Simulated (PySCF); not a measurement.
Ga(H)(OH)2(NH3) (GaH6NO2), SMILES N.[OH][GaH][OH] (of its parts, which are bonded in the computed structure), neutral, multiplicity 1.

The structure is a stationary point at TPSSh-D3(BJ)/def2-SVP. The structure was generated by enumeration; whether it is a known compound was not checked. Other conformers were not sampled.

Two levels are set side by side: TDDFT-PBE/def2-SVPD (PySCF) and TDDFT-PBE0/def2-SVPD (PySCF). Vertical, same geometry. The lowest singlet is HOMO→LUMO 89 % with PBE and HOMO→LUMO 88 % with the other functional; states are paired by order. Differences are taken from unrounded values.

```csv
quantity,TDDFT-PBE0
lowest singlet excitation (eV),6.38
lowest triplet excitation (TDA) (eV),6.10
first bright state (f over 0.05) (eV),6.52
its oscillator strength,0.08
```

### Question
What does TDDFT-PBE give, and how far is it from TDDFT-PBE0? (The exact figures need the calculation; the answer reports its results.)

### Answer

```tsv
quantity	TDDFT-PBE	TDDFT-PBE minus TDDFT-PBE0
lowest singlet excitation (eV)	5.17	-1.21
lowest triplet excitation (TDA) (eV)	5.03	-1.06
first bright state (f over 0.05) (eV)	5.29	-1.22
its oscillator strength	0.06	-0.02
```

A lower first singlet is the usual sign of a functional without exact exchange. Differences between two approximate levels are no errors against the true value.

Rough cost on one machine, each run with all the roots and properties that it gave: TDDFT-PBE0 against TDDFT-PBE about 4 times.
